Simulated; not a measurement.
Values are calculated unless marked as measured or tabulated.
Correlation energies from several functionals, in hartree. Species: Ar3+ [Ne] 3s2 3p3; K [Ar] 4s1; Es6+ [Rn] 5f7; U64+ [Ar] 3d10. Level of theory: non-relativistic Kohn-Sham, exchange-only LDA, spin-polarised, spherical densities, point nucleus (a radial shooting solver on a logarithmic mesh with Libxc functionals). Every spin shell is full or empty, so the densities are truly spherical. Functionals are evaluated on that one density, not self-consistently.

functional,Ar3+,K,Es6+,U64+
PW92,-1.2290,-1.4867,-10.200,-3.8171
VWN5,-1.2354,-1.4936,-10.240,-3.8278
Chachiyo,-1.2047,-1.4606,-10.091,-3.7996
PBEsol,-0.66288,-0.84717,-6.7601,-1.9425
LYP,-0.62027,-0.78070,-5.1959,-1.5841
P86,-0.64448,-0.83164,-6.7960,-2.3540
PW91,-0.62490,-0.79700,-6.5009,-1.9456
revTPSS,-0.58274,-0.74869,-6.0996,-1.6974
r2SCAN,-0.56958,-0.72849,-6.1204,-1.6788
Tao-Mo,-0.51721,-0.67292,-5.9490,-1.6267

Time and hardware: 4 timed runs behind this took 0.14 to 0.34 s of wall time each, on one thread (processor not recorded).
